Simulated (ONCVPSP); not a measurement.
## fermium ONCV: all-electron and pseudo phase curves

Fm (Z = 100), optimised norm-conserving Vanderbilt (ONCV), made with ONCVPSP 4.0.1 (PBEsol, fully relativistic). Core [Xe] 4f14 5d10, reference 5f12 6s2 6p6 7s1 7p1. Waves: 6s+7s: rc 1.70 bohr, ncon 3, nbas 6, qcut 5.5 1/bohr, 2 projectors; 6p+7p: rc 3.20 bohr, ncon 4, nbas 9, qcut 5.1 1/bohr, 2 projectors; d scattering state at 0.06 Ha: rc 2.70 bohr, ncon 4, nbas 8, qcut 3.8 1/bohr, 2 projectors, debl 1.6 Ha; 5f: rc 1.50 bohr, ncon 4, nbas 8, qcut 13.1 1/bohr, 3 projectors, debl 2.6 Ha. Local part: polynomial inside 1.20 bohr (lpopt 5, dvloc0 6 Ha). Core correction: none.

Open shells are filled in proportion to 2j + 1.

In the d channel the program set the typed energies aside and used 0.050, 1.650 Ha (j = l + 1/2; the other j can differ).

The phase is arctan(r·R′/R) of the radial function R(r), unwrapped; energies in Ha, scanned from -4 to 5 Ha. A pole is an energy at which the radial function vanishes at the test radius. The pseudo phase is shifted by a multiple of π to meet the all-electron one at the reference energy, and phase errors are pseudo minus all-electron; the curves can meet again beyond the range given. Levels narrower than the energy grid can be missing from the lists of poles.

| channel | radius (bohr) | reference energy (Ha) | poles, all-electron | poles, pseudo | unbroken range about the reference energy with phases within 0.05 rad | phase error 1 Ha above the reference energy (rad) |
| --- | --- | --- | --- | --- | --- | --- |
| s | 1.73 | -0.19 | -1.37 | -1.37 | below 1.1 | -0.003 |
| p3/2 | 3.24 | -0.05 | -0.82, 1.49, 4.98 | -0.82, 1.45, 2.46 | below 1.9 | -0.003 |
| p1/2 | 3.24 | -0.08 | -1.39, 1.03, 4.29 | -1.39, 1.04, 4.64 | below 2.0 | +0.001 |
| d5/2 | 2.74 | 0.05 | 0.61, 4.17 | 0.61, 4.09 | the whole range | -0.000 |
| d3/2 | 2.74 | 0.05 | 0.51, 3.99 | 0.51, 3.99 | the whole range | +0.000 |
| f7/2 | 1.53 | -0.21 | 0.57 | 0.57 | the whole range | -0.000 |
| f5/2 | 1.53 | -0.29 | 0.44 | 0.44 | the whole range | -0.000 |

Note: no bound ghost flagged; GHOST(+) flagged for s at 30.8 eV, p3/2 at 61.9 eV.

Phases in the p1/2 channel:

| E (Ha) | all-electron | pseudo |
| --- | --- | --- |
| -3.98 | 1.443 | 1.443 |
| -3.74 | 1.438 | 1.438 |
| -3.50 | 1.432 | 1.432 |
| -3.26 | 1.426 | 1.426 |
| -3.02 | 1.418 | 1.418 |
| -2.78 | 1.410 | 1.410 |
| -2.54 | 1.399 | 1.399 |
| -2.30 | 1.387 | 1.387 |
| -2.06 | 1.371 | 1.371 |
| -1.82 | 1.347 | 1.347 |
| -1.58 | 1.296 | 1.296 |
| -1.34 | -1.734 | -1.734 |
| -1.10 | -1.839 | -1.839 |
| -0.86 | -1.909 | -1.909 |
| -0.62 | -2.019 | -2.019 |
| -0.38 | -2.258 | -2.258 |
| -0.14 | -2.964 | -2.964 |
| 0.10 | -4.011 | -4.011 |
| 0.34 | -4.410 | -4.410 |
| 0.58 | -4.568 | -4.568 |
| 0.82 | -4.656 | -4.655 |
| 1.06 | -4.719 | -4.717 |
| 1.30 | -4.774 | -4.771 |
| 1.54 | -4.835 | -4.828 |
| 1.78 | -4.921 | -4.905 |
| 2.02 | -5.094 | -5.043 |
| 2.26 | -5.694 | -5.429 |
| 2.50 | -7.103 | -6.728 |
| 2.74 | -7.524 | -7.415 |
| 2.98 | -7.660 | -7.606 |
| 3.22 | -7.727 | -7.691 |
| 3.46 | -7.769 | -7.741 |
| 3.70 | -7.800 | -7.775 |
| 3.94 | -7.824 | -7.801 |
| 4.18 | -7.845 | -7.821 |
| 4.42 | -7.865 | -7.839 |
| 4.66 | -7.884 | -7.855 |
| 4.90 | -7.906 | -7.871 |

Time and hardware: the ONCVPSP run behind this took 15 s on one thread (processor not recorded).
